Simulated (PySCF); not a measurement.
Bond energies at HF/def2-SVP beside a composite method

PySCF, lowest determinants of a PBE0 search. The composite is CCSD(T) extrapolated to the basis-set limit from two correlation-consistent sets, with core-valence (CV) and scalar-relativistic (SR) terms as its label shows; it has no spin–orbit coupling and nothing beyond (T).

```json
{"species": "TlH", "state (unpaired electrons)": "singlet (closed shell)", "De HF (eV)": "1.59", "De composite (eV)": "2.61", "composite": "CCSD(T)/CBS(DT)", "dissociates to": "Tl + H"}
{"species": "TeCl", "state (unpaired electrons)": "doublet (π ↑)", "De HF (eV)": "1.04", "De composite (eV)": "2.76", "composite": "CCSD(T)/CBS(TQ)", "dissociates to": "Te + Cl"}
{"species": "BeI", "state (unpaired electrons)": "doublet (σ ↑)", "De HF (eV)": "2.32", "De composite (eV)": "2.61", "composite": "CCSD(T)/CBS(TQ)+CV", "dissociates to": "Be + I"}
{"species": "HAt", "state (unpaired electrons)": "singlet (closed shell)", "De HF (eV)": "1.90", "De composite (eV)": "3.16", "composite": "CCSD(T)/CBS(TQ)+CV", "dissociates to": "H + At"}
{"species": "F2", "state (unpaired electrons)": "singlet (closed shell)", "De HF (eV)": "-1.53", "De composite (eV)": "1.67", "composite": "CCSD(T)/CBS(TQ)+CV+SR", "dissociates to": "F + F"}
{"species": "BiCl", "state (unpaired electrons)": "triplet (π ↑↑)", "De HF (eV)": "1.41", "De composite (eV)": "2.94", "composite": "CCSD(T)/CBS(DT)", "dissociates to": "Bi + Cl"}
{"species": "CH", "state (unpaired electrons)": "doublet (π ↑)", "De HF (eV)": "2.44", "De composite (eV)": "3.65", "composite": "CCSD(T)/CBS(TQ)+CV+SR", "dissociates to": "H + C"}
{"species": "MgI", "state (unpaired electrons)": "doublet (σ ↑)", "De HF (eV)": "1.95", "De composite (eV)": "2.16", "composite": "CCSD(T)/CBS(DT)", "dissociates to": "Mg + I"}
```

Problem. Does HF bind more or less than the composite, by how much on average, and where is the difference largest?

Solution. HF/def2-SVP binds less on average, method and basis taken together: the mean signed difference is -1.30 eV and the mean absolute one 1.30 eV; it is largest for F2 (-3.20 eV).

The molecules are drawn from runs that passed checks on state, spin purity and fit, so the hardest cases are missing and the errors look smaller than over all diatomics.

Correlated steps freeze the inner cores (1 to 14 orbitals); shallow outer-core shells are correlated. UHF and ROHF references stand side by side, which adds small steps between rows. These are scalar-relativistic numbers at best; spin–orbit coupling would shift them, the dissociation energy most. Where the molecule has an RHF reference, its open-shell atoms are computed with UHF. A negative De means that the minimum lies above the separated atoms at that level. States were picked by a PBE0 search and need not be the measured ground states.
